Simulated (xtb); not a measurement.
xtb input (GFN2-xTB) for TlCl in a triplet state (`--uhf 2`), an excited state; the molecule's ground state is a closed-shell singlet:

```bash
xtb mol.xyz --gfn 2 --ohess tight --chrg 0 --uhf 2
```
mol.xyz:
```
2

Tl    -0.80696877    -0.72460048    -0.74258032
Cl     0.80620369     0.67187732     0.76856585
```

End of the output:

```
   ------------------------------------------------------------------------

         :::::::::::::::::::::::::::::::::::::::::::::::::::::
         ::                  THERMODYNAMIC                  ::
         :::::::::::::::::::::::::::::::::::::::::::::::::::::
         :: total free energy          -5.960462646118 Eh   ::
         ::.................................................::
         :: total energy               -5.934633950398 Eh   ::
         :: zero point energy           0.000304272302 Eh   ::
         :: G(RRHO) w/o ZPVE           -0.026132968022 Eh   ::
         :: G(RRHO) contrib.           -0.025828695720 Eh   ::
Note: The following floating-point exceptions are signalling: IEEE_UNDERFLOW_FLAG IEEE_DENORMAL
normal termination of xtb
         :::::::::::::::::::::::::::::::::::::::::::::::::::::

optimized geometry written to: xtbopt.xyz

           -------------------------------------------------
          | TOTAL ENERGY               -5.934633950398 Eh   |
          | TOTAL ENTHALPY             -5.930352546386 Eh   |
          | TOTAL FREE ENERGY          -5.960462646118 Eh   |
          | GRADIENT NORM               0.000172491823 Eh/α |
          | HOMO-LUMO GAP               0.000000006519 eV   |
           -------------------------------------------------

------------------------------------------------------------------------
------------------------------------------------------------------------
 total:
 SCF:
 ANC optimizer:
 analytical hessian:
```
